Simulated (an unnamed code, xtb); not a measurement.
## Ranking isomers of C5H7NOSe

9 gas-phase structures of C5H7NOSe, from a drawn sample of its isomers (lower ones may exist). Each was relaxed with GFN2-xTB; where two conformers were screened, the lower at r2SCAN-D4/def2-SVP is listed:

A. `NC(=O)[C@@H]1C=CC[Se]1`, a singlet
B. `NC(=O)[C@@H]1CC=C[Se]1`, a singlet
C. `COc1n[se]cc1C`, a singlet
D. `N#C[C@@H]1CCOC[Se]1`, a singlet
E. `C[Se]c1oncc1C`, a singlet
F. `CCc1cn[se]c1O`, a singlet
G. `N#C[Se][C@@H]1CCCO1`, a singlet
H. `C[C@H]([SeH])c1ncco1`, a singlet
I. `C[C@]1(C#N)C[Se]CO1`, a singlet

Estimate their order in r2SCAN-D4/def2-SVP energy at these geometries, lowest first.

Calculated order at r2SCAN-D4/def2-SVP: A (0.0), B (1.1), H (11.4), C (14.7), F (17.7), G (28.1), I (28.7), D (31.2), E (37.7) kcal/mol. Less than 1 kcal/mol parts G and I, so the order within that pair means little.

Energies above the lowest of each column, in kcal/mol; the last columns are at B3LYP-D3(BJ)/def2-SVP geometries and were run for some of them only (a dash: not run or not comparable):

```tsv
structure	GFN2-xTB	HF/STO-3G	r2SCAN-D4/def2-SVP	B3LYP-D3(BJ)/def2-SVP	CCSD(T)/def2-SVP + ΔMP2/def2-TZVPP
A	12.3	32.0	0.0	0.0	0.0
B	11.5	31.0	1.1	0.6	1.0
H	0.0	17.9	11.4	12.0	13.7
C	0.3	20.0	14.7	16.6	–
F	6.9	29.1	17.7	19.6	–
G	23.4	0.0	28.1	–	–
I	27.1	5.2	28.7	–	–
D	28.6	10.7	31.2	–	–
E	25.4	20.3	37.7	–	–
```

CCSD(T)/def2-SVP + ΔMP2/def2-TZVPP puts A lowest of those it was run on, with B within 1 kcal/mol; GFN2-xTB picks H, HF/STO-3G picks G. Flexible structures stand in one conformer each, not always the lowest. Frequencies (GFN2-xTB) were run for A, B, H alone. The ΔMP2 step shifts differences by up to 5.0 kcal/mol, which makes them less sure. ΔMP2 is the change of the MP2 energy from the smaller to the larger basis.

Over these structures GFN2-xTB departs from r2SCAN-D4/def2-SVP by 7.6 kcal/mol on average once a common shift is removed. The r2SCAN-D4/def2-SVP energy: about 2.3 s on a shared host (unnamed code).

Hardware used for the timed runs behind this: 4 threads of Arm Neoverse V2. The machines were shared with other jobs. The unnamed code was a development build.
